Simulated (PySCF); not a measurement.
Isomers of C7H11N.

All values: PBE0/def2-SVPD (PySCF) at GFN2-xTB geometries, gas phase, one conformer each. Core orbitals are frozen in the response; Δα² is half the sum of the squared differences of the principal polarisabilities.

Question: Rank by dipole moment, lowest first.
A. `[CH2:1]=[CH:2]/[CH:3]=[C:4](/[CH:5]=[CH2:6])[CH2:7][NH2:8]` with C1–C2–C3–C4 178°, C3–C4–C5–C6 170°, C3–C4–C7–N8 -106°, C4–C7–N8–H 177° and 58°
B. `[N:1]#[C:2][CH:3]1[CH2:4][CH2:5][CH2:6][CH2:7][CH2:8]1` with C2–C3–C4–C5 66°, C3–C4–C5–C6 57°, C4–C5–C6–C7 -58°, C5–C6–C7–C8 58°
C. `[H]/[N:2]=[CH:3]\[C@:4]12[CH2:5][CH2:6][C@H:7]([CH2:8]1)[CH2:9]2` with N2–C3–C4–C5 119°
D. `[CH2:1]=[N:2][C@@:3]12[CH2:4][CH2:5][CH2:6][C@@H:7]1[CH2:8]2` with C1–N2–C3–C4 8°, N2–C3–C4–C5 160°, C3–C4–C5–C6 -28°, C4–C5–C6–C7 29°, C5–C6–C7–C8 47°

Answer: A (1.31 D), D (1.48 D), C (2.81 D), B (4.05 D).

Question: Rank by mean static polarisability, lowest first.
A. `[CH2:1]=[N:2][C@@:3]12[CH2:4][CH2:5][CH2:6][C@@H:7]1[CH2:8]2` with C1–N2–C3–C4 8°, N2–C3–C4–C5 160°, C3–C4–C5–C6 -28°, C4–C5–C6–C7 29°, C5–C6–C7–C8 47°
B. `[N:1]#[C:2][CH:3]1[CH2:4][CH2:5][CH2:6][CH2:7][CH2:8]1` with C2–C3–C4–C5 66°, C3–C4–C5–C6 57°, C4–C5–C6–C7 -58°, C5–C6–C7–C8 58°
C. `[CH2:1]=[CH:2]/[CH:3]=[C:4](/[CH:5]=[CH2:6])[CH2:7][NH2:8]` with C1–C2–C3–C4 178°, C3–C4–C5–C6 170°, C3–C4–C7–N8 -106°, C4–C7–N8–H 177° and 58°
D. `[H]/[N:2]=[CH:3]\[C@:4]12[CH2:5][CH2:6][C@H:7]([CH2:8]1)[CH2:9]2` with N2–C3–C4–C5 119°
E. `[CH:1]#[C:2][C@H:3]1[CH2:4][C@H:5]([NH:6][CH3:7])[CH2:8]1` with C4–C5–N6–C7 180°, C2–C3–C4–C5 105°, C3–C4–C5–N6 128°, C4–C5–C8–C3 -11°, C2–C3–C8–C5 -104°

Answer: B (11.95 Å³), D (12.29 Å³), A (12.84 Å³), E (13.08 Å³), C (16.31 Å³).

Question: Rank by HOMO energy, lowest first.
A. `[N:1]#[C:2][CH:3]1[CH2:4][CH2:5][CH2:6][CH2:7][CH2:8]1` with C2–C3–C4–C5 66°, C3–C4–C5–C6 57°, C4–C5–C6–C7 -58°, C5–C6–C7–C8 58°
B. `[CH:1]#[C:2][C@H:3]1[CH2:4][C@H:5]([NH:6][CH3:7])[CH2:8]1` with C4–C5–N6–C7 180°, C2–C3–C4–C5 105°, C3–C4–C5–N6 128°, C4–C5–C8–C3 -11°, C2–C3–C8–C5 -104°
C. `[CH2:1]=[N:2][C@@:3]12[CH2:4][CH2:5][CH2:6][C@@H:7]1[CH2:8]2` with C1–N2–C3–C4 8°, N2–C3–C4–C5 160°, C3–C4–C5–C6 -28°, C4–C5–C6–C7 29°, C5–C6–C7–C8 47°
D. `CC(C)(C)/C=C\C#N`
E. `[CH2:1]=[CH:2]/[CH:3]=[C:4](/[CH:5]=[CH2:6])[CH2:7][NH2:8]` with C1–C2–C3–C4 178°, C3–C4–C5–C6 170°, C3–C4–C7–N8 -106°, C4–C7–N8–H 177° and 58°
F. `[H]/[N:2]=[CH:3]\[C@:4]12[CH2:5][CH2:6][C@H:7]([CH2:8]1)[CH2:9]2` with N2–C3–C4–C5 119°

Answer: A (-8.81 eV), D (-7.95 eV), F (-7.22 eV), C (-6.91 eV), B (-6.51 eV), E (-6.17 eV).

All values together:

```csv
SMILES,μ (D),HOMO (eV),LUMO (eV),α (Å³),Δα (Å³)
CC(C)(C)/C=C\C#N,4.03,-7.95,-1.50,12.94,4.82
C#C[C@H]1C[C@H](NC)C1,1.22,-6.51,0.76,13.08,5.38
N#CC1CCCCC1,4.05,-8.81,0.36,11.95,1.59
C=N[C@@]12CCC[C@@H]1C2,1.48,-6.91,-0.15,12.84,4.80
[H]/N=C\[C@]12CC[C@H](C1)C2,2.81,-7.22,-0.06,12.29,2.89
C=C/C=C(/C=C)CN,1.31,-6.17,-1.38,16.31,15.37
```

Conformers: `[CH:1]#[C:2][C@H:3]1[CH2:4][C@H:5]([NH:6][CH3:7])[CH2:8]1` with C4–C5–N6–C7 180°, C2–C3–C4–C5 105°, C3–C4–C5–N6 128°, C4–C5–C8–C3 -11°, C2–C3–C8–C5 -104°; `[N:1]#[C:2][CH:3]1[CH2:4][CH2:5][CH2:6][CH2:7][CH2:8]1` with C2–C3–C4–C5 66°, C3–C4–C5–C6 57°, C4–C5–C6–C7 -58°, C5–C6–C7–C8 58°; `[CH2:1]=[N:2][C@@:3]12[CH2:4][CH2:5][CH2:6][C@@H:7]1[CH2:8]2` with C1–N2–C3–C4 8°, N2–C3–C4–C5 160°, C3–C4–C5–C6 -28°, C4–C5–C6–C7 29°, C5–C6–C7–C8 47°; `[H]/[N:2]=[CH:3]\[C@:4]12[CH2:5][CH2:6][C@H:7]([CH2:8]1)[CH2:9]2` with N2–C3–C4–C5 119°; `[CH2:1]=[CH:2]/[CH:3]=[C:4](/[CH:5]=[CH2:6])[CH2:7][NH2:8]` with C1–C2–C3–C4 178°, C3–C4–C5–C6 170°, C3–C4–C7–N8 -106°, C4–C7–N8–H 177° and 58°.

Time and hardware: 6 timed runs behind this (TDDFT PBE0/def2-SVPD; inputs of 19 atoms) took 27 s to 1.7 min of wall time each (median 60 s), on one thread of various AMD EPYC and Intel Xeon processors (where recorded). Some hosts were shared with other jobs.
